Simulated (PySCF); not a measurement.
Computed shifts of a molecule C₂H₆GeO₃, KT2/pcSseg-1 run with PySCF, GIAO, gas phase, equivalent atoms averaged, in ppm (number of nuclei): ¹³C: 218.1 (1), 39.4 (1). ¹H: 5.95 (1), 2.85 (3), 1.41 (2). References: ¹³C against TMS (σ = 185.1 ppm); ¹⁷O against H2O (σ = 330.4 ppm); ⁷³Ge against GeH4 (σ = 1669.3 ppm); ¹H against TMS (σ = 31.47 ppm), references at their B3LYP-D3(BJ)/def2-TZVP geometries, non-relativistic. Coordinates come from a PBE0-D3(BJ)/def2-SVP optimisation. The values are those of a single conformer.

Which structure fits?
A) O=[C](O)[GeH2][CH2]O
B) [GeH3][O]C1OCO1
C) C[C](=O)[GeH]([OH])[OH]
D) C[O][Ge@H]([OH])[CH]=O

C, C[C](=O)[GeH]([OH])[OH]
